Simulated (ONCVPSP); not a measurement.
# LDA (Perdew-Wang 92) ONCV dataset for Np (Z = 93), scalar-relativistic all-electron reference.

```json
{
  "Element": "neptunium (Np)",
  "Generator": "ONCVPSP 4.0.1",
  "Type": "optimised norm-conserving Vanderbilt (ONCV)",
  "Functional": "LDA (Perdew-Wang 92)",
  "Relativity": "scalar-relativistic",
  "Frozen core": "[Xe] 4f14 5d10",
  "Valence charge": "15",
  "Reference configuration": "5f4 6s2 6p6 6d1 7s1.5 (charge +0.5)",
  "Partial waves": "6s+7s: rc 2.60 bohr, ncon 5, nbas 8, qcut 4.6 1/bohr, 2 projectors; 6p: rc 2.30 bohr, ncon 4, nbas 9, qcut 5.4 1/bohr, 2 projectors, debl 1.1 Ha; 6d: rc 3.90 bohr, ncon 4, nbas 8, qcut 3.2 1/bohr, 2 projectors, debl 2.4 Ha; 5f: rc 1.40 bohr, ncon 3, nbas 8, qcut 12.1 1/bohr, 2 projectors, debl 2.3 Ha",
  "Local potential": "polynomial inside 1.05 bohr (lpopt 5, dvloc0 1 Ha)",
  "Core correction": "Teter function fitted to the true core (icmod 2), fcfact 0.3"
}
```

Poles of the logarithmic derivatives, all-electron (AE) and pseudo (PS). s: poles at -1.9, 2.0 (AE) and -1.9, 1.9, 4.7 (PS) Ha. p: poles at -0.4, 4.9 (AE) and -0.4, 4.7 (PS) Ha. d: poles at -0.0, 1.5, 3.9 (AE) and -0.0, 1.5, 3.9 (PS) Ha. f: poles at 1.5 (AE) and 1.5 (PS) Ha. Test radii: s 2.65, p 2.33, d 3.95, f 1.42 bohr.

- Cutoffs needed: 52 Ha and 60 Ha (the cutoffs (Ha) at which the residual kinetic energy of the hardest occupied pseudo-wave falls to 1 and 0.1 mHa per electron)
- Ghost test: ghosts flagged at negative energy: s at -267.4 eV, p at -97.0 eV, d at -101.4 eV; no localised positive-energy state flagged; a true bound ghost makes a file unfit for plane-wave use
- Largest excitation error: -15 meV (all-electron minus pseudo) for 5f4 6s2 6p6 6d1 7s0, out of 4 test configurations
- rms error of d²Exc/dni dnj: 5.70 mHa without and 1.21 mHa with the model core

The ONCVPSP run behind this took 5.3 s of wall time on one thread (processor not recorded).
